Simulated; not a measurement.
Results of a calculation; reference values are marked as such.
Valence configurations of Rn2+. Code: a radial shooting solver on a logarithmic mesh with Libxc functionals. Model: Dirac Kohn-Sham, PBE, spin-unpolarised, spherical densities, finite nucleus; open shells are shared between the two j in proportion to 2j + 1; Fermi nuclear charge, rms radius 5.6915 fm. Energies are relative to [Hg] 6p4; eigenvalues in eV.

valence                     E (eV)  e(4f5/2)  e(4f7/2)  e(5d3/2)  e(5d5/2)  e(6p1/2)
[Hg] 6p4                     0.000   -239.67   -232.63   -68.453   -64.011   -28.151
[Xe] 4f14 5d10 6s1.5 6p4.5   7.582   -240.54   -233.50   -69.236   -64.782   -28.566
[Xe] 4f14 5d10 6s1 6p5      15.220   -241.40   -234.36   -70.008   -65.543   -28.972
[Xe] 4f14 5d9 6s2 6p5       42.334   -246.88   -239.83   -73.626   -69.029   -29.946
[Xe] 4f14 5d8.5 6s2 6p5.5   64.828   -250.50   -243.45   -76.186   -71.511   -30.822
[Xe] 4f14 5d8 6s2 6p6       88.204   -254.13   -247.07   -78.728   -73.977   -31.685
[Xe] 4f13 5d10 6s2 6p5      220.89   -262.55   -255.33   -76.141   -71.331   -30.203
[Xe] 4f13 5d10 6s1 6p6      237.09   -264.24   -257.02   -77.652   -72.821   -30.992
[Xe] 4f13 5d9 6s2 6p6       268.99   -269.92   -262.68   -81.360   -76.395   -31.963
[Xe] 4f12 5d10 6s2 6p6      463.10   -285.99   -278.58   -83.984   -78.805   -32.229

NIST lists [Hg] 6p4 as the ground configuration; this level of theory agrees among the configurations tried. The energies are those of spherical spin-averaged densities, not of single terms.

Cost: 10 timed runs behind this took 0.18 to 0.19 s of wall time each (median 0.18 s), on one thread (processor not recorded).
